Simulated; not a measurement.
# A geometry optimisation of C5H6GaN with B3LYP/def2-SVP

The starting geometry of this gas-phase singlet was optimised with GFN2-xTB.

```xyz
13

C    -1.6280    4.1094   -0.7934
C    -1.5048    2.9089   -0.7371
C    -0.6396    0.2882    1.3500
C     0.3668    0.1263    0.3640
C     0.7185   -1.3309    0.0661
Ga   -1.2885    0.9758   -0.6410
N    -1.6709    0.5438    1.8245
H    -1.7439    5.1577   -0.8400
H    -2.3149   -0.0102   -1.2393
H     1.2454    0.7357    0.5897
H    -0.1884   -1.8982   -0.1601
H     1.2168   -1.8011    0.9161
H     1.3834   -1.3839   -0.7958
```

Task: Predict what it relaxes into with B3LYP/def2-SVP.

Result: A bond breaks, giving a structure given below by its coordinates. Contacts that open: C3–Ga6 (2.20 → 2.76 Å).

The energy falls by 0.40 eV over 19 steps:

| step | E − E(last) (eV) |
| --- | --- |
| 1 | 0.399 |
| 3 | 0.187 |
| 5 | 0.105 |
| 7 | 0.023 |
| 9 | 0.003 |
| 11 | 0.000 |
| 13 | 0.000 |
| 15 | 0.000 |
| 17 | 0.000 |
| 19 | 0.000 |

Final geometry (Å):

```xyz
13

C    -1.4118    4.0854   -1.0203
C    -1.3885    2.8682   -0.9257
C    -0.7157    0.0186    1.7541
C     0.0253    0.1597    0.5094
C     0.6388   -1.1656    0.0170
Ga   -1.3242    0.9568   -0.7698
N    -1.3682   -0.0945    2.7098
H    -1.4374    5.1577   -1.1028
H    -2.2735    0.0310   -1.5965
H     0.8082    0.9201    0.6652
H    -0.1368   -1.9222   -0.1777
H     1.3371   -1.5853    0.7592
H     1.1986   -1.0083   -0.9182
```

No frequencies were run, so the end isn't proven a minimum. Run with an electronic-structure code, 46 s on 4 threads of Arm Neoverse V1 (shared host).
